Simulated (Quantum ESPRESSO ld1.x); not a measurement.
ld1.x (Quantum ESPRESSO 7.5) input

```
 &input
    zed=96.0,
    iswitch=1,
    rel=1,
    dft='SLA-VWN',
    config='[Ne] 3s2 3p1 4s0 3d0',
    verbosity='high',
    prefix='ld1',
    max_out_wfc=37,
    file_charge='ld1.rho',
 /
```

It prints (banner and zero overlaps left out):

```
     Program LD1 v.7.5 starts

     --------------------------- All-electron run ----------------------------

     scalar relativistic calculation

     atomic number is 96.00
     dft =SLA-VWN   lsd =0 sic =0 latt =0  beta=0.20 tr2=1.0E-14
     Exchange-correlation= SLA-VWN
                           (   1   2   0   0   0   0   0)
     mesh =2147 r(mesh) =  99.84828 a.u. xmin = -8.00 dx = 0.00800
     1 Ry =  13.60569312 eV, c = 137.03599908

     n l     nl                  e(Ry)          e(Ha)          e(eV)
     1 0     1S 1( 2.00)  -10088.361367388   -5044.180683694-137259.1488785
     2 0     2S 1( 2.00)   -2387.967655591   -1193.983827796 -32489.9551096
     2 1     2P 1( 6.00)   -2060.533685483   -1030.266842742 -28034.9889943
     3 0     3S 1( 2.00)    -967.867393917    -483.933696959 -13168.5067454
     3 1     3P 1( 1.00)    -873.732050490    -436.866025245 -11887.7301507
     4 0     4S 1( 0.00)    -515.136545500    -257.568272750  -7008.7897545
     3 2     3D 1( 0.00)    -815.339079245    -407.669539622 -11093.2533034

     final scf error:  7.4E-15 reached in  13 iterations

     Etot =  -42863.102291 Ry,  -21431.551146 Ha, -583182.216071 eV

     Ekin =   54697.125556 Ry,   27348.562778 Ha,  744192.305020 eV
     Encl = -100032.080332 Ry,  -50016.040166 Ha,-1361005.787446 eV
     Eh   =    2869.207196 Ry,    1434.603598 Ha,   39037.552609 eV
     Exc  =    -397.354711 Ry,    -198.677355 Ha,   -5406.286253 eV
```

Run on one thread of a shared host, so times are rough (Intel(R) Xeon(R) Processor @ 2.60GHz): 0.32 s of CPU time, 1.4 s wall, 13 iterations on 2147 mesh points.
